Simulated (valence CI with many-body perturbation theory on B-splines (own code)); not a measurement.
Ts⁶⁶⁺: E2, M1 decay

Level of theory: configuration interaction combined with many-body perturbation theory (CI+MBPT): five valence electrons over a frozen Dirac-Fock core [Kr] 4d10, a basis of 7 s, 7 p, 7 d, 7 f, 4 g, 2 h functions for each j, with the one-electron correlation potential Σ1, the two-electron term Σ2, the three-electron term Σ3, Breit, model QED; selected CI, second order for the rest, scaled by the run's own slope (own B-spline code, finite nucleus).

The last digits are not significant, and no measured levels were compared; by estimate large intervals hold to a few tenths of a per cent, small ones and those within an open d or f shell to about a per cent. Among the levels kept, up to 980 cm⁻¹ of a level comes from second order outside the variational space, and about a tenth of that is noise between levels of different J, which matters for small intervals. Only levels of the ground parity were solved; by the run's estimate the other parity begins above the list, which can be wrong where configurations are misplaced. The start configuration was taken from a lighter ion of the sequence.

Lines 1 to 50 of 120 in falling wavelength, among levels below 270.13 eV, chosen from the decays that carry over 1 % of a level's rate. Wavelengths and rates use the calculated energies. Electric multipoles are in the length gauge, E1 and E2 with the static RPA response of the core. S is in atomic units (e²a₀⁴ for E2 and M2, e²a₀⁶ for E3), for M1 in squared Bohr magnetons. Weak lines are less certain than strong ones. Lines between different terms over intervals too small for the method are left out, as are lines whose strength nearly cancels.

Levels are named by their leading jj configuration (3d3/2^4 stands for four electrons in 3d with j = 3/2), which in mixed levels can hold well under half, so a name can repeat and another be missing. Letters in brackets count levels of one name in rising energy.

| λ vac (nm) | Upper | Lower | Type | A (s⁻¹) | S (a.u.) |
| --- | --- | --- | --- | --- | --- |
| 764.6 | (4f5/2^4 4f7/2) J=11/2 [a] | (4f5/2^4 4f7/2) J=9/2 [a] | M1 | 2.51e+01 | 5.00e+00 |
| 417.9 | (4f5/2^4 4f7/2) J=1/2 | (4f5/2^4 4f7/2) J=3/2 [a] | M1 | 4.99e+02 | 2.70e+00 |
| 360.6 | (4f5/2^4 4f7/2) J=9/2 [b] | (4f5/2^4 4f7/2) J=7/2 [b] | M1 | 2.64e+02 | 4.59e+00 |
| 283.6 | (4f5/2^4 4f7/2) J=11/2 [b] | (4f5/2^4 4f7/2) J=9/2 [b] | M1 | 3.30e+02 | 3.35e+00 |
| 279.4 | (4f5/2^3 4f7/2^2) J=21/2 | (4f5/2^3 4f7/2^2) J=17/2 [a] | E2 | 2.72e-08 | 9.11e-08 |
| 258.1 | (4f5/2^4 4f7/2) J=13/2 | (4f5/2^4 4f7/2) J=15/2 | M1 | 4.16e+02 | 3.72e+00 |
| 255.7 | (4f5/2^3 4f7/2^2) J=19/2 | (4f5/2^3 4f7/2^2) J=17/2 [a] | M1 | 6.71e+02 | 8.32e+00 |
| 215.6 | (4f5/2^3 4f7/2^2) J=17/2 [b] | (4f5/2^3 4f7/2^2) J=17/2 [a] | M1 | 2.43e+01 | 1.63e-01 |
| 159.2 | (4f5/2^4 4f7/2) J=9/2 [b] | (4f5/2^4 4f7/2) J=11/2 [a] | M1 | 7.92e+02 | 1.18e+00 |
| 149.3 | (4f5/2^4 4f7/2) J=9/2 [a] | (4f5/2^4 4f7/2) J=7/2 [a] | M1 | 4.35e+03 | 5.37e+00 |
| 131.7 | (4f5/2^4 4f7/2) J=9/2 [b] | (4f5/2^4 4f7/2) J=9/2 [a] | M1 | 9.35e+02 | 7.93e-01 |
| 110.1 | (4f5/2^4 4f7/2) J=11/2 [b] | (4f5/2^4 4f7/2) J=13/2 | M1 | 2.50e+03 | 1.48e+00 |
| 101.9 | (4f5/2^4 4f7/2) J=11/2 [b] | (4f5/2^4 4f7/2) J=11/2 [a] | M1 | 1.14e+03 | 5.37e-01 |
| 99.86 | (4f5/2^4 4f7/2) J=7/2 [b] | (4f5/2^4 4f7/2) J=5/2 [a] | M1 | 1.08e+04 | 3.19e+00 |
| 89.96 | (4f5/2^4 4f7/2) J=11/2 [b] | (4f5/2^4 4f7/2) J=9/2 [a] | M1 | 2.88e+02 | 9.34e-02 |
| 86.83 | (4f5/2^4 4f7/2) J=7/2 [b] | (4f5/2^4 4f7/2) J=7/2 [a] | M1 | 6.25e+03 | 1.21e+00 |
| 73.56 | (4f5/2^4 4f7/2) J=3/2 [b] | (4f5/2^4 4f7/2) J=1/2 | M1 | 4.62e+02 | 2.73e-02 |
| 73.33 | (4f5/2^4 4f7/2) J=5/2 [b] | (4f5/2^4 4f7/2) J=3/2 [a] | M1 | 5.36e+03 | 4.70e-01 |
| 69.98 | (4f5/2^4 4f7/2) J=9/2 [b] | (4f5/2^4 4f7/2) J=7/2 [a] | M1 | 3.74e+03 | 4.75e-01 |
| 68.61 | (4f5/2^4 4f7/2) J=5/2 [b] | (4f5/2^4 4f7/2) J=5/2 [a] | M1 | 5.61e+03 | 4.03e-01 |
| 67.64 | (4f5/2^4 4f7/2) J=7/2 [c] | (4f5/2^4 4f7/2) J=5/2 [b] | M1 | 5.12e+03 | 4.70e-01 |
| 62.55 | (4f5/2^4 4f7/2) J=3/2 [b] | (4f5/2^4 4f7/2) J=3/2 [a] | M1 | 1.09e+03 | 3.96e-02 |
| 62.20 | (4f5/2^4 4f7/2) J=5/2 [b] | (4f5/2^4 4f7/2) J=7/2 [a] | M1 | 4.69e+03 | 2.51e-01 |
| 60.34 | (4f5/2^4 4f7/2) J=7/2 [c] | (4f5/2^4 4f7/2) J=9/2 [b] | M1 | 2.53e+03 | 1.65e-01 |
| 59.08 | (4f5/2^4 4f7/2) J=3/2 [b] | (4f5/2^4 4f7/2) J=5/2 [a] | M1 | 1.19e+03 | 3.65e-02 |
| 51.69 | (4f5/2^4 4f7/2) J=7/2 [c] | (4f5/2^4 4f7/2) J=7/2 [b] | M1 | 1.14e+03 | 4.66e-02 |
| 41.38 | (4f5/2^4 4f7/2) J=7/2 [c] | (4f5/2^4 4f7/2) J=9/2 [a] | M1 | 4.91e+03 | 1.03e-01 |
| 34.10 | (4f5/2^3 4f7/2^2) J=13/2 [a] | (4f5/2^4 4f7/2) J=11/2 [b] | M1 | 3.18e+04 | 6.54e-01 |
| 34.06 | (4f5/2^4 4f7/2) J=7/2 [c] | (4f5/2^4 4f7/2) J=5/2 [a] | M1 | 2.11e+03 | 2.47e-02 |
| 32.40 | (4f5/2^4 4f7/2) J=7/2 [c] | (4f5/2^4 4f7/2) J=7/2 [a] | M1 | 1.60e+03 | 1.62e-02 |
| 32.26 | (4f5/2^3 4f7/2^2) J=7/2 [a] | (4f5/2^4 4f7/2) J=9/2 [b] | M1 | 4.69e+04 | 4.67e-01 |
| 31.18 | (4f5/2^3 4f7/2^2) J=11/2 [a] | (4f5/2^4 4f7/2) J=9/2 [b] | M1 | 8.21e+04 | 1.11e+00 |
| 30.87 | (4f5/2^3 4f7/2^2) J=5/2 [b] | (4f5/2^4 4f7/2) J=5/2 [b] | M1 | 1.23e+05 | 8.05e-01 |
| 30.86 | (4f5/2^3 4f7/2^2) J=9/2 [b] | (4f5/2^4 4f7/2) J=11/2 [b] | M1 | 6.82e+04 | 7.43e-01 |
| 30.45 | (4f5/2^3 4f7/2^2) J=3/2 [b] | (4f5/2^4 4f7/2) J=3/2 [b] | M1 | 1.83e+05 | 7.66e-01 |
| 29.61 | (4f5/2^3 4f7/2^2) J=7/2 [a] | (4f5/2^4 4f7/2) J=7/2 [b] | M1 | 2.37e+05 | 1.83e+00 |
| 28.41 | (4f5/2^3 4f7/2^2) J=3/2 [b] | (4f5/2^4 4f7/2) J=5/2 [b] | M1 | 2.00e+05 | 6.79e-01 |
| 27.99 | (4f5/2^3 4f7/2^2) J=7/2 [b] | (4f5/2^4 4f7/2) J=9/2 [b] | M1 | 3.05e+04 | 1.99e-01 |
| 27.83 | (4f5/2^3 4f7/2^2) J=9/2 [b] | (4f5/2^4 4f7/2) J=9/2 [b] | M1 | 4.69e+05 | 3.75e+00 |
| 27.62 | (4f5/2^3 4f7/2^2) J=9/2 [a] | (4f5/2^4 4f7/2) J=9/2 [a] | M1 | 2.62e+05 | 2.05e+00 |
| 27.50 | (4f5/2^3 4f7/2^2) J=9/2 [d] | (4f5/2^4 4f7/2) J=11/2 [b] | M1 | 1.23e+05 | 9.45e-01 |
| 27.37 | (4f5/2^3 4f7/2^2) J=11/2 [c] | (4f5/2^4 4f7/2) J=11/2 [b] | M1 | 9.37e+05 | 8.55e+00 |
| 27.34 | (4f5/2^3 4f7/2^2) J=15/2 [a] | (4f5/2^4 4f7/2) J=13/2 | M1 | 2.15e+05 | 2.60e+00 |
| 27.06 | (4f5/2^3 4f7/2^2) J=5/2 [b] | (4f5/2^4 4f7/2) J=7/2 [b] | M1 | 2.41e+05 | 1.06e+00 |
| 26.67 | (4f5/2^3 4f7/2^2) J=9/2 [c] | (4f5/2^4 4f7/2) J=9/2 [b] | M1 | 4.44e+04 | 3.12e-01 |
| 26.57 | (4f5/2^3 4f7/2^2) J=11/2 [a] | (4f5/2^4 4f7/2) J=13/2 | M1 | 3.12e+04 | 2.61e-01 |
| 26.49 | (4f5/2^3 4f7/2^2) J=11/2 [b] | (4f5/2^4 4f7/2) J=9/2 [b] | M1 | 2.63e+04 | 2.17e-01 |
| 26.07 | (4f5/2^3 4f7/2^2) J=11/2 [a] | (4f5/2^4 4f7/2) J=11/2 [a] | M1 | 7.02e+05 | 5.53e+00 |
| 26.03 | (4f5/2^3 4f7/2^2) J=13/2 [a] | (4f5/2^4 4f7/2) J=13/2 | M1 | 1.09e+06 | 9.98e+00 |
| 25.97 | (4f5/2^3 4f7/2^2) J=7/2 [b] | (4f5/2^4 4f7/2) J=7/2 [b] | M1 | 2.23e+05 | 1.16e+00 |

The calculation behind this took 4.1 min of wall time on one thread of Intel Xeon at 2.3 GHz. The host was shared, so the time is rough.
